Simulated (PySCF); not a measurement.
This PySCF input asks for the NMR shieldings of SMILES C#CC(=C=S)[SiH2]N(C)C, C6H9NSSi; the geometry comes from GFN2-xTB.

```python
import basis_set_exchange as bse
import numpy as np
from pyscf import gto, dft
from pyscf.prop import nmr

atoms = """
C     3.468214   -1.493188   -0.675491
C     2.690705   -0.595630   -0.491284
C     1.738689    0.410843   -0.294825
C     1.886357    1.504011    0.385868
S     1.860821    2.857231    1.161474
Si    0.036345    0.180249   -1.142772
N    -1.124867    0.153554    0.117616
C    -0.898875   -0.493544    1.389901
C    -2.529135    0.317981   -0.168023
H     4.170595   -2.255428   -0.831303
H    -0.291430    1.336595   -1.976793
H     0.206154   -1.038027   -1.950346
H     0.167857   -0.566774    1.584469
H    -1.330345   -1.500531    1.412700
H    -1.361633    0.094876    2.186481
H    -3.036055   -0.648890   -0.263716
H    -3.007077    0.875779    0.641192
H    -2.655079    0.867210   -1.096807
"""
names = dict.fromkeys(["C", "S", "Si", "N", "H"], "pcSseg-1")
basis = {el: gto.basis.parse(bse.get_basis(n, elements=[el], fmt="nwchem")) for el, n in names.items()}
mol = gto.M(atom=atoms, basis=basis, charge=0, verbose=0)
mf = dft.RKS(mol, xc="PBE0")
mf.grids.level = 2
mf.grids.alignment = dft.numint.BLKSIZE   # the property module wants whole blocks of grid points
mf.conv_tol = 1e-9
mf.kernel()

calc = nmr.RKS(mf)   # GIAO
C = mf.mo_coeff
Co = C[:, mf.mo_occ > 0]
resp = mf.gen_response(singlet=True, hermi=2)
def vind(x):   # induced exchange potential for any number of trial vectors
    d = np.einsum("pi,xij,qj->xpq", C, 2 * x.reshape(-1, C.shape[1], Co.shape[1]), Co, optimize=True)
    return np.einsum("xpq,pi,qj->xij", resp(d - d.transpose(0, 2, 1)), C, Co, optimize=True).ravel()
mo1, _ = nmr.rhf.solve_mo1(calc, with_cphf=vind)
sigma = calc.kernel(mo1)
for i, s in enumerate(sigma):   # ppm
    w = np.linalg.eigvalsh((s + s.T) / 2)
    print("%2d %-2s iso %8.1f  s11 %8.1f  s22 %8.1f  s33 %8.1f" % (i, mol.atom_pure_symbol(i), w.mean(), *w))
```

Task: What does it print?

Result: 
```
 0 C  iso     95.8  s11     37.0  s22     39.9  s33    210.4
 1 C  iso    112.8  s11     19.0  s22     22.1  s33    297.2
 2 C  iso    141.1  s11     50.8  s22    143.5  s33    228.9
 3 C  iso    -62.3  s11   -185.4  s22    -85.7  s33     84.3
 4 S  iso    266.5  s11    116.9  s22    166.5  s33    516.2
 5 Si iso    356.8  s11    312.9  s22    345.9  s33    411.7
 6 N  iso    246.9  s11    218.0  s22    252.8  s33    270.0
 7 C  iso    147.8  s11    124.4  s22    132.7  s33    186.2
 8 C  iso    146.1  s11    121.6  s22    130.5  s33    186.1
 9 H  iso     29.1  s11     24.7  s22     25.0  s33     37.6
10 H  iso     26.5  s11     23.2  s22     25.1  s33     31.3
11 H  iso     26.5  s11     22.7  s22     25.5  s33     31.4
12 H  iso     28.3  s11     23.1  s22     29.2  s33     32.7
13 H  iso     29.3  s11     25.3  s22     26.5  s33     36.1
14 H  iso     29.3  s11     25.5  s22     26.5  s33     35.8
15 H  iso     29.2  s11     24.5  s22     26.7  s33     36.3
16 H  iso     29.2  s11     24.6  s22     26.7  s33     36.2
17 H  iso     28.9  s11     24.3  s22     27.1  s33     35.3
```

These numbers come from an equivalent density-fitted implementation of the same equations, which agrees with the script to about 0.01 ppm for H and up to a few tenths of a ppm for heavy atoms, so last digits may differ.

Task: Turn these shieldings into chemical shifts. Chemical shifts δ = σref − σ; 13C (σref 186.93) and 29Si (σref 349.16) and 1H (σref 31.72) against TMS; 33S (σref 503.73) against CS2; 15N (σref 267.73) vs NH3, all at this level.

Result: Averaging equivalent atoms: C 3: 249.2; C 0: 91.2; C 1: 74.2; C 2: 45.9; C 7/8: 40.0; S 4: 237; Si 5: -7.7; N 6: 20.8; H 10/11: 5.21; H 12/13/14/15/16/17: 2.69; H 9: 2.59 ppm. Experimental scales use liquid or dissolved standards, which lie at an offset from isolated NH3 (liquid NH3: subtract about 20 ppm).

Size and cost of the density-fitted run: 212 basis functions, 62 s wall time on 1 thread of an Arm Neoverse V1, shared host; peak memory 0.96 GiB.
